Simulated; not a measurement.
**Question.** Name a neutral molecule of C, F, S, Si and H with size of the dipole moment (B3LYP/def2-TZVPP) between 1.25 and 1.55 D and HOMO energy (ωB97M-V/def2-TZVPP) between -9.80 and -9.50 eV (PBE0-D4/def2-TZVP geometry).

**Answer.** `C[SiH](S)CF` (1.28 D, -9.67 eV); `FC([SiH3])S` (1.47 D, -9.78 eV); `FCS[SiH3]` (1.40 D, -9.72 eV); `FC[SiH2]S` (1.40 D, -9.73 eV); `CS[SiH](F)[SiH3]` (1.50 D, -9.55 eV); `C[Si](F)([SiH3])S` (1.28 D, -9.74 eV). Other molecules can fit too; these were computed, each in one conformer that needn't be the lowest.

B3LYP here is the variant with VWN-RPA as its local correlation; programs differ in this.

Wall times of runs on species here: PBE0-D4/def2-TZVP vibrational analysis (4 runs), 1.8 to 3.5 min each. They ran on 2 to 4 threads of Arm Neoverse V1 or Arm Neoverse V2. Shared hosts; development build.
